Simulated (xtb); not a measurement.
xtb input (GFN2-xTB):

```bash
xtb mol.xyz --gfn 2 --ohess tight --chrg 0 --uhf 1
```
mol.xyz:
```
19

C     -3.18360341     0.09441389    -0.34709908
C     -1.87814176    -0.28027111     0.35541440
C     -0.71785809     0.30070990    -0.34374245
C      0.61394260    -0.05602174     0.32106986
C      1.86992128     0.39867724    -0.41196492
C      3.14205522    -0.16927778     0.21903947
Cl     1.96078765     2.16171918    -0.39403509
H     -3.21644289    -0.21592826    -1.33900995
H     -3.35180774     1.20478784    -0.30097372
H     -4.05803613    -0.36680611     0.21121246
H     -1.85940892    -1.34551411     0.36387401
H     -1.93758213     0.07666993     1.36382210
H     -0.69862804    -0.01607126    -1.40431581
H      0.61097733    -1.18575034     0.38564340
H      0.57981968     0.32157998     1.38406294
H      1.85388476     0.10265713    -1.47420731
H      4.02981733     0.18260802    -0.24779288
H      3.17526622     0.16597640     1.28685761
H      3.09663964    -1.27817288     0.18992426
```

Output:

```
           -------------------------------------------------
          |                Calculation Setup                |
           -------------------------------------------------

           -------------------------------------------------
          |                 G F N 2 - x T B                 |
           -------------------------------------------------

        Reference                      10.1021/acs.jctc.8b01176
      * Hamiltonian:
        H0-scaling (s, p, d)           1.850000    2.230000    2.230000
        zeta-weighting                 0.500000
      * Dispersion:
        s8                             2.700000
        a1                             0.520000
        a2                             5.000000
        s9                             5.000000
      * Repulsion:
        kExp                           1.500000    1.000000
        rExp                           1.000000
      * Coulomb:
        alpha                          2.000000
        third order                    shell-resolved
        anisotropic                    true
        a3                             3.000000
        a5                             4.000000
        cn-shift                       1.200000
        cn-exp                         4.000000
        max-rad                        5.000000

          ...................................................
          :                      SETUP                      :
          :.................................................:
          :  # basis functions                  46          :
          :  # atomic orbitals                  45          :
          :  # shells                           27          :
          :  # electrons                        43          :
          :  max. iterations                   250          :
          :  Hamiltonian                  GFN2-xTB          :
          :  restarted?                      false          :
          :  GBSA solvation                  false          :
          :  PC potential                    false          :
          :  electronic temp.          300.0000000     K    :
          :  accuracy                    1.0000000          :
          :  -> integral cutoff          0.2500000E+02      :
          :  -> integral neglect         0.1000000E-07      :
          :  -> SCF convergence          0.1000000E-05 Eh   :
          :  -> wf. convergence          0.1000000E-03 e    :
          :  Broyden damping             0.4000000          :
          :  net charge                          0          :
          :  unpaired electrons                  1          :
          ...................................................

 iter      E             dE          RMSdq      gap      omega  full diag
   1    -23.6369249 -0.236369E+02  0.341E+00    4.79       0.0  T
   2    -23.6952103 -0.582854E-01  0.203E+00    4.79       1.0  T
   3    -23.6969792 -0.176894E-02  0.959E-01    5.13       1.0  T
   4    -23.6977188 -0.739579E-03  0.240E-01    4.89       1.0  T
   5    -23.6980295 -0.310690E-03  0.101E-01    4.94       1.0  T
   6    -23.6980604 -0.309037E-04  0.533E-02    4.93       1.0  T
[...]
eigval :      294.28   324.29   344.05   392.11   463.49   513.37
eigval :      634.21   800.21   872.75   902.64   942.10  1015.28
eigval :     1038.52  1046.31  1064.91  1101.05  1119.39  1177.10
eigval :     1193.28  1231.99  1248.14  1255.71  1283.72  1312.67
eigval :     1370.44  1400.93  1404.92  1453.08  1462.25  1479.83
eigval :     1488.22  1496.91  1501.17  2851.87  2907.18  2940.91
eigval :     2976.48  2984.00  3026.79  3033.77  3036.50  3037.95
eigval :     3042.07  3049.09  3095.67
 reduced masses (amu)
   1:  9.40   2: 17.13   3: 18.40   4: 14.89   5: 20.86   6: 17.06   7: 12.23   8:  7.84
   9: 18.02  10: 13.37  11:  1.78  12:  3.78  13: 13.89  14:  7.33  15:  9.10  16: 10.77
  17:  8.64  18:  7.04  19: 15.44  20:  2.87  21:  7.10  22:  7.21  23:  4.71  24:  3.87
  25:  5.46  26:  8.96  27:  5.80  28:  8.14  29:  5.66  30:  5.68  31:  5.44  32:  3.09
  33:  3.17  34:  3.11  35:  3.74  36:  3.44  37:  6.85  38:  2.97  39:  3.11  40:  2.47
  41:  1.99  42:  1.54  43:  1.58  44:  1.55  45:  1.61  46:  1.73  47:  1.72  48:  1.76
  49:  1.74  50:  1.70  51:  1.80  52:  1.88  53:  1.63  54:  1.95  55:  1.40  56:  1.65
  57:  1.81
 IR intensities (km·mol⁻¹)
   1:  0.35   2:  0.05   3:  0.07   4:  0.15   5:  0.30   6:  0.44   7:  0.94   8:  0.27
   9:  1.13  10:  0.29  11:  0.12  12:  0.09  13:  0.57  14:  0.97  15:  0.84  16:  0.22
  17:  0.70  18: 18.98  19:  2.57  20: 12.88  21:  0.36  22:  1.89  23:  3.91  24:  7.02
  25:  5.65  26:  3.46  27:  7.56  28:  2.74  29:  3.86  30:  3.48  31:  2.69  32: 12.62
  33: 15.89  34:  2.17  35:  0.10  36:  4.39  37: 12.20  38:  4.68  39:  7.90  40:  1.50
  41:  3.68  42:  6.25  43:  3.62  44:  0.97  45:  1.25  46: 47.65  47: 36.34  48: 10.03
  49: 11.74  50: 38.17  51: 27.05  52: 40.03  53: 37.25  54: 18.90  55: 11.36  56: 22.08
  57: 49.86
 Raman intensities (Ä⁴*amu⁻¹)
   1:  0.00   2:  0.00   3:  0.00   4:  0.00   5:  0.00   6:  0.00   7:  0.00   8:  0.00
   9:  0.00  10:  0.00  11:  0.00  12:  0.00  13:  0.00  14:  0.00  15:  0.00  16:  0.00
  17:  0.00  18:  0.00  19:  0.00  20:  0.00  21:  0.00  22:  0.00  23:  0.00  24:  0.00
  25:  0.00  26:  0.00  27:  0.00  28:  0.00  29:  0.00  30:  0.00  31:  0.00  32:  0.00
  33:  0.00  34:  0.00  35:  0.00  36:  0.00  37:  0.00  38:  0.00  39:  0.00  40:  0.00
  41:  0.00  42:  0.00  43:  0.00  44:  0.00  45:  0.00  46:  0.00  47:  0.00  48:  0.00
  49:  0.00  50:  0.00  51:  0.00  52:  0.00  53:  0.00  54:  0.00  55:  0.00  56:  0.00
  57:  0.00
 output can be read by thermo (or use thermo option).
 writing <g98.out> molden fake output.
 recommended (thermochemical) frequency scaling factor: 1.0
           -------------------------------------------------
          |             Thermodynamic Functions             |
           -------------------------------------------------
Molecule has no symmetry elements
It seems to be the C1 point group

c1  symmetry found (for desy threshold:  0.10E+00) used in thermo

          ...................................................
          :                      SETUP                      :
          :.................................................:
          :  # frequencies                          51      :
          :  # imaginary freq.                       0      :
          :  linear?                             false      :
          :  only rotor calc.                    false      :
          :  symmetry                               c1      :
          :  rotational number                       1      :
          :  scaling factor                  1.0000000      :
          :  rotor cutoff                   50.0000000 cm⁻¹ :
          :  imag. cutoff                  -20.0000000 cm⁻¹ :
          :.................................................:

    mode    ω/cm⁻¹     T·S(HO)/kcal·mol⁻¹    T·S(FR)/kcal·mol⁻¹   T·S(vib)
   ------------------------------------------------------------------------
       1     33.18    -1.67849 ( 16.24%)    -1.17761 ( 83.76%)    -1.25895
       2     57.49    -1.35406 ( 63.61%)    -1.01495 ( 36.39%)    -1.23065
       3     67.44    -1.26020 ( 76.80%)    -0.96770 ( 23.20%)    -1.19233
       4    179.98    -0.69427 ( 99.41%)    -0.67703 (  0.59%)    -0.69416
       5    213.75    -0.59970 ( 99.70%)    -0.62611 (  0.30%)    -0.59978
       6    225.23    -0.57144 ( 99.76%)    -0.61061 (  0.24%)    -0.57153
       7    294.28    -0.43209 ( 99.92%)    -0.53141 (  0.08%)    -0.43217
   ------------------------------------------------------------------------

   temp. (K)  partition function   enthalpy   heat capacity  entropy
                                   cal/mol     cal/K/mol   cal/K/mol   J/K/mol
 298.15  VIB  0.142E+04             4281.061     25.974     26.742
         ROT  0.413E+06              888.752      2.981     28.677
         INT  0.588E+09             5169.814     28.955     55.419
         TR   0.127E+28             1481.254      4.968     40.234
         TOT                        6651.0677    33.9228    95.6529   400.2118

       T/K    H(0)-H(T)+PV         H(T)/Eh          T*S/Eh         G(T)/Eh
   ------------------------------------------------------------------------
    298.15    0.105992E-01    0.173234E+00    0.454478E-01    0.127787E+00
   ------------------------------------------------------------------------

         :::::::::::::::::::::::::::::::::::::::::::::::::::::
         ::                  THERMODYNAMIC                  ::
         :::::::::::::::::::::::::::::::::::::::::::::::::::::
         :: total free energy         -23.321118506042 Eh   ::
         ::.................................................::
         :: total energy              -23.448905206060 Eh   ::
         :: zero point energy           0.162635331008 Eh   ::
         :: G(RRHO) w/o ZPVE           -0.034848630991 Eh   ::
         :: G(RRHO) contrib.            0.127786700018 Eh   ::
         :::::::::::::::::::::::::::::::::::::::::::::::::::::

optimized geometry written to: xtbopt.xyz

           -------------------------------------------------
          | TOTAL ENERGY              -23.448905206060 Eh   |
          | TOTAL ENTHALPY            -23.275670724012 Eh   |
          | TOTAL FREE ENERGY         -23.321118506042 Eh   |
          | GRADIENT NORM               0.000399113434 Eh/α |
          | HOMO-LUMO GAP               4.005763787696 eV   |
           -------------------------------------------------

------------------------------------------------------------------------
------------------------------------------------------------------------
 total:
 SCF:
 ANC optimizer:
Note: The following floating-point exceptions are signalling: IEEE_UNDERFLOW_FLAG IEEE_DENORMAL
normal termination of xtb
 analytical hessian:
```
